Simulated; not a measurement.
Someone proposes this structure and relaxes it. H9NSi3 (intended: SMILES [SiH3]N[SiH2][SiH3]), flat 2D drawing taken as the geometry.

```xyz
13

Si     2.5638     0.3764     0.0000
N      1.1306    -0.9314     0.0000
Si    -0.7186    -0.3441     0.0000
Si    -2.5677     0.2432     0.0000
H      1.5729     1.4624     0.0000
H      3.5555    -0.7104     0.0000
H      3.6501     1.3675     0.0000
H      1.3545    -1.9515     0.0000
H     -1.1636    -1.7453     0.0000
H     -0.2731     1.0585     0.0000
H     -3.0128    -1.1581     0.0000
H     -2.1227     1.6445     0.0000
H     -3.9689     0.6883     0.0000
```
Charge 0, spin multiplicity 1.

The numbers are results of B3LYP (VWN5)-D3(BJ)/def2-TZVP, restricted, not measurements.

After 15 energy evaluations the energy has fallen by 461.2 kJ/mol and it ends as a complex of H6NSi2 + H3Si (closest contact H9···H11 2.0 Å). Against the intended bonding: No longer counted as bonds: Si3–Si4 (1.94 → 3.19 Å). The end point (Cs): saddle of order 4, 990i, 790i, 716i, 108i cm⁻¹. The lowest imaginary mode moves mainly H7, H5, H6. The symmetry of the start probably held the run here.
Pushed off the saddle, the structure relaxes by a further 634.0 kJ/mol and now the intended bonds are there. Newly counted as bonds: Si3–Si4 (3.19 → 2.35 Å). The end point (C1): minimum.

Final geometry:
```xyz
13

Si     2.4265     0.2454     0.0961
N      0.8197    -0.3001     0.4421
Si    -0.5009    -0.5749    -0.6509
Si    -2.4814     0.3284     0.2287
H      2.3790     1.0327    -1.1555
H      3.3984    -0.8639    -0.0867
H      2.9137     1.0863     1.2163
H      0.6571    -0.5845     1.3993
H     -0.7196    -2.0210    -0.9323
H     -0.1415     0.0797    -1.9316
H     -3.6537    -0.0237    -0.6119
H     -2.3877     1.8063     0.3260
H     -2.7095    -0.2107     1.5954
```

Another start of this set ends 0.81 kJ/mol lower at this level (same bonds; that end against this one: another conformation, Si–N–Si–Si torsions 17° against 135°; C1). Bonds are judged by distance (1.2 times the sum of covalent radii, 1.32 for bridging hydrogen, 1.5 where pieces are held stiffly; atoms across a flat four-ring of two O, N, S or halogen bridges, and doubly bridged s-block atoms, are not joined).
